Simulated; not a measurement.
A barrier at the coupled-cluster level

Start structure (C2H7BFN, singlet), relaxed at PBE0-D4/def2-TZVP:

```
12
angstrom
B -0.2934 -1.2550 -0.8797
F 0.3624 -1.4252 -2.0370
N -0.0351 -0.1382 -0.0927
C -0.7118 0.0920 1.1591
C 0.9224 0.8811 -0.4518
H 1.3877 0.6372 -1.4053
H -1.0959 -2.0784 -0.5467
H -1.4130 -0.7182 1.3569
H -1.2680 1.0365 1.1379
H 0.0028 0.1444 1.9888
H 0.4357 1.8592 -0.5392
H 1.7062 0.9648 0.3096
```

The step: C₂H₇BFN ([CH3][N]([CH3])[BH][F]) → C₂H₆BN ([CH3][N]1[BH][CH2]1) + HF; bonds formed: B1–C5, F2–H6; bonds broken: B1–F2, C5–H6. Computed with an electronic-structure code (basis: def2-TZVPP and def2-QZVPP); correlated methods freeze the cores. Extrapolation: Hartree–Fock as exp(−7.88 √X), correlation as X^−2.97. Energies below are by CCSD(T) at an estimated basis limit (MP2 extrapolated from triple and quadruple zeta, plus CCSD(T) − MP2 in triple zeta).

Q: What are the electronic barrier and the energy of the step, from the start structure to the end structure? (An estimate is asked for; the value comes from the calculation.)

A: Computed: Barrier 4.311 eV; step energy 3.234 eV (uphill); reverse barrier, their difference, 1.076 eV. Barrier and step energy count from the start structure, the reverse barrier from the end structure.

The saddle point: One imaginary mode of 983i cm⁻¹.
```tsv
pair	start (Å)	saddle (Å)	end (Å)
B1–C5	2.49	1.64	1.59
F2–H6	2.39	1.10	0.94
B1–F2	1.34	1.76	3.11
C5–H6	1.09	1.56	2.03
```

Zero-point energy (harmonic, PBE0-D4): ZPE is 2.701 eV at the start and 2.504 eV at the saddle, so the barrier goes from 4.311 to 4.113 eV.

First-order rate constant out of the start structure at 698 K by transition-state theory, with harmonic vibrational free energies alone and no tunnelling: ΔA‡ = 4.112 eV, so k = (kB T/h) exp(−ΔA‡/kB T) ≈ 10^-17 s⁻¹ (an order of magnitude at best: rotation, the number of equivalent paths and anharmonicity are left out).

No T1 diagnostic of these runs exceeds 0.013.

Labels in which every atom is bracketed show which atoms are joined, not bond orders.

For scale, one of the runs: CCSD(T)/def2-TZVPP, 253 basis functions, launched by `dft run in.yaml --threads 4 --pin off --events-out ev --progress --plain --max-ram 9574MiB`. The run took 2.5 min on 4 CPU threads of an Arm Neoverse V2 (shared host), with 6 GiB of host memory at its peak.
